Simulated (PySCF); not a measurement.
Sg⁹²⁺ (seaborgium, charge +92): UHF calculation

Configuration: [Ne] 3s2 3p2, high-spin 3P determinant. Calculation: PySCF 2.14, in an even-tempered Gaussian basis (16 s from 38 bohr⁻², ratio 2.5; 13 p from 49 bohr⁻², ratio 2.5; 4 d from 180 bohr⁻², ratio 2.7; 4 f from 280 bohr⁻², ratio 2.7); scalar relativity by spin-free X2C-1e.

```
Total energy                                                  : -27834.182030 hartree
One-electron energy                                           : -29431.6327 hartree
Hartree (Coulomb) energy                                      : 1874.8546 hartree
Exchange energy                                               : -277.4039 hartree
⟨S²⟩                                                          : 2.0001
⟨L²⟩                                                          : 2.000
Sum of ⟨r⟩                                                    : 0.8166 bohr
Sum of ⟨r²⟩                                                   : 0.07812 bohr²
Traceless quadrupole moment −½Σ⟨3z² − r²⟩ along its main axis : 0.00621 e·bohr²
```

```csv
shell,electrons,mean orbital energy (eV),spread (eV),"rms radius, mean of both spins (bohr)"
1s α,1,-175816.1,0,0.0120
1s β,1,-175790.0,0,0.0120
2s α,1,-42507.1,0,0.0486
2s β,1,-42490.3,0,0.0486
2p α,3,-35578.6,18.160,0.0477
2p β,3,-35546.0,17.936,0.0477
3s α,1,-17000.3,0,0.119
3s β,1,-16908.6,0,0.119
3p α,2,-15025.9,0,0.125
```

Spin-orbit coupling is strong in this species (close to jj coupling), so the high-spin LS determinant is a model state, not a physical level.

Densities and radii are taken from the X2C orbitals without a picture-change correction, which distorts them close to the nucleus.

Spin-orbit constants ζ (cm⁻¹) from the X2C one-electron operator on these orbitals: bare nucleus, nucleus screened by l(l+1)(2l+1)/3 electrons, and screened by the Breit-Pauli mean field of the electrons.

| shell | bare | screened nucleus | mean field |
| --- | --- | --- | --- |
| 2p | 36270000 | 35590000 | 35480000 |
| 3p | 10120000 | 9927000 | 9910000 |

To first order the Landé constant is A = 4955000 cm⁻¹, so the lowest level has J = 0 and lies 1230 eV below the centre of the term. This holds in LS coupling only, and this species is close to jj coupling.
